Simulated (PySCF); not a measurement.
Compound: C₆H₃NO.
SMILES: `N#CC#CC1=COC1`

Computed, not measured: PBE0/def2-SVP geometry optimisation, gas phase in PySCF 2.14.0.

Take the most abundant isotopes and a rigid rotor. 

(1) Give the principal moments of inertia and the rotational constants in MHz.

(2) Classify the top.

(3) What does the inertial defect say?

(4) Give the coordinates in the principal-axis frame, origin at the centre of mass.

(5) List the rotational levels J(Ka,Kc) to J = 3 (K).

(6) Predict some low-J microwave lines.

Answers

(1) Ia = 34.02, Ib = 660.36, Ic = 691.06 u·Å²; 505379 MHz·u·Å²/I gives A = 14854, B = 765.3, C = 731.3 MHz.

(2) A near-prolate asymmetric top: κ = (2 × 765.3 − 14854 − 731.3)/(14854 − 731.3) = -1.00.

(3) Not planar: Δ = Ic − Ia − Ib = -3.33 u·Å². For a rigid frame Δ = −2 Σ m c², so Σ m c² = 1.66 u·Å² lies off the ab plane, practically all of it from hydrogen. The atom farthest from that plane is 0.91 Å away.

(4) The sense of each axis is arbitrary; atoms in the order of the calculation.
| atom | mass (u) | a (Å) | b (Å) | c (Å) |
| --- | --- | --- | --- | --- |
| N1 | 14.003 | 4.139 | 0.024 | 0.004 |
| C2 | 12.000 | 2.974 | 0.005 | 0.000 |
| C3 | 12.000 | 1.604 | -0.018 | -0.003 |
| C4 | 12.000 | 0.381 | -0.043 | -0.004 |
| C5 | 12.000 | -1.011 | -0.039 | -0.003 |
| C6 | 12.000 | -2.029 | -0.939 | 0.000 |
| O7 | 15.995 | -3.070 | -0.079 | 0.004 |
| C8 | 12.000 | -2.104 | 1.009 | 0.000 |
| H9 | 1.008 | -2.176 | -2.021 | 0.000 |
| H10 | 1.008 | -2.204 | 1.621 | 0.908 |
| H11 | 1.008 | -2.210 | 1.619 | -0.909 |

(5) Above 0(0,0), as E/k:
J = 1: 1(0,1) 0.072, 1(1,1) 0.748, 1(1,0) 0.750
J = 2: 2(0,2) 0.215, 2(1,2) 0.890, 2(1,1) 0.895, 2(2,1) 2.923, 2(2,0) 2.923
J = 3: 3(0,3) 0.431, 3(1,3) 1.103, 3(1,2) 1.113, 3(2,2) 3.139, 3(2,1) 3.139, 3(3,1) 6.524, 3(3,0) 6.524
Those of J = 1 are B + C, A + C and A + B.

(6) The dipole components are |μa| = 4.89 D, |μb| = 0.23 D, |μc| = 0.00 D; the mirror of this Cs structure is the ab plane, so μc vanishes by symmetry (the 0.01 D computed is a residue) and there are no c-type lines. The squared components, which scale the intensities, stand as 1.00 : 0.00 (a : b). Some lines, for components of 0.1 D or more:

```csv
type,branch,"J(Ka,Kc)",MHz,lower level (cm⁻¹)
a,R,"1(0,1) ← 0(0,0)",1497,0.000
a,R,"2(1,2) ← 1(1,1)",2959,0.520
a,R,"2(0,2) ← 1(0,1)",2993,0.050
a,R,"2(1,1) ← 1(1,0)",3027,0.521
b,Q,"1(1,0) ← 1(0,1)",14122,0.050
b,Q,"2(1,1) ← 2(0,2)",14157,0.150
b,R,"1(1,1) ← 0(0,0)",15585,0.000
b,R,"2(1,2) ← 1(0,1)",17048,0.050
b,Q,"2(2,0) ← 2(1,1)",42265,0.622
b,Q,"2(2,1) ← 2(1,2)",42367,0.619
b,R,"2(2,1) ← 1(1,0)",45293,0.521
b,R,"2(2,0) ← 1(1,1)",45327,0.520
```

No PBE0/def2-SVP frequencies stand behind this structure, so it isn't proved a minimum. Constants of a rigid frame at the computed geometry: no zero-point averaging, no centrifugal distortion. Quadrupole hyperfine structure (14N) is left out.

The PBE0/def2-SVP geometry optimisation behind this (11 atoms in its input) needed 33 s of wall time on one thread of Arm Neoverse N1, with a peak memory of 0.52 GiB. The host was shared with other jobs, which can slow a run.
